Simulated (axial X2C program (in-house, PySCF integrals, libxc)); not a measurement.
Excited states of BeAt⁺ by EOM-EE-CCSD

Computed with an in-house all-electron X2C program for linear molecules (integrals from PySCF): two-component X2C with atomic mean-field Coulomb and Gaunt terms, Gaussian nuclei, basis At dyall-acv3z, Be dyall-acv3z with contracted cores.

R = 2.204 Å (near the PBE0 minimum at charge 1 of the determinant lowest at the starting distance; the state shown can have its own minimum elsewhere).

Hartree–Fock spinors of BeAt⁺ (one of each Kramers pair; a window near the gap, which can cut inner shells):

```tsv
ω	occupied	ε (eV)	character
1/2	yes	-31.53	70% At s, 13% Be p, 8% Be d
1/2	yes	-19.13	73% At p, 11% Be s, 6% Be p
1/2	yes	-15.93	66% At p, 13% Be s, 8% Be p
3/2	yes	-14.48	71% At p, 16% Be p, 8% Be d
1/2	no	-7.04	42% Be p, 36% Be s, 12% At p
1/2	no	-4.21	69% Be p, 16% At d, 7% Be d
3/2	no	-4.18	61% Be p, 17% At d, 10% Be d
1/2	no	-2.39	61% Be s, 13% At s, 12% Be p
1/2	no	-2.26	60% Be p, 21% Be s, 9% At p
3/2	no	-1.82	83% Be p, 14% At p
```

Vertical excitation energies from the closed-shell determinant state of BeAt⁺:

```csv
Ω,excitation (eV),cm⁻¹,hole of the leading pair,particle of the leading pair,weight of the pair (for Ω = 0 its time-reversed partner can hold as much again),singles weight
2,1.641,13234,"71% At pπ, 16% Be pπ, 8% Be dπ","37% Be sσ, 36% Be pσ, 12% At pσ",0.92,0.93
1,1.726,13923,"71% At pπ, 16% Be pπ, 8% Be dπ","37% Be sσ, 37% Be pσ, 11% At pσ",0.92,0.92
0⁻,2.666,21499,"41% At pπ, 22% At pσ, 17% Be sσ","37% Be sσ, 36% Be pσ, 11% At pσ",0.47,0.95
1,2.706,21827,"40% At pπ, 23% At pσ, 17% Be sσ","37% Be pσ, 37% Be sσ, 11% At pσ",0.92,0.95
0⁺,3.201,25816,"54% At pπ, 13% At pσ, 12% Be sσ","36% Be sσ, 35% Be pσ, 10% At pσ",0.43,0.92
1,3.972,32036,"71% At pπ, 16% Be pπ, 8% Be dπ","70% Be pπ, 16% At dπ",0.86,0.93
0⁻,4.013,32366,"71% At pπ, 16% Be pπ, 8% Be dπ","63% Be pπ, 17% At dπ, 10% At pπ",0.42,0.94
3,4.111,33160,"71% At pπ, 16% Be pπ, 8% Be dπ","63% Be pπ, 17% At dπ, 9% At pπ",0.93,0.93
2,4.146,33439,"71% At pπ, 16% Be pπ, 8% Be dπ","71% Be pπ, 15% At dπ",0.91,0.92
```

This point took 66 s on 1 thread of Arm Neoverse V2, on a shared host.

Reference electrons by ω block (each with its −ω partner): 1/2: 25, 3/2: 13, 5/2: 5, 7/2: 1. 18 electrons of BeAt⁺ correlated (inner shells frozen), 84 natural virtual spinors (a truncated set); levels can be off by some tenths of an eV. Roots sought by Ω: (0: 5, 1: 4, 2: 3, 3: 1); the list ends where they run out and leaves out roots under 60 % singles weight. The solver can skip a root, and states that need a further excitation, which the method places far too high, are missing though they may lie low or lowest. T1 of the reference 0.013 (Lee–Taylor). Number of frozen shells: At 5 s, 4 p, 2 d, 1 f; Be 1 s.
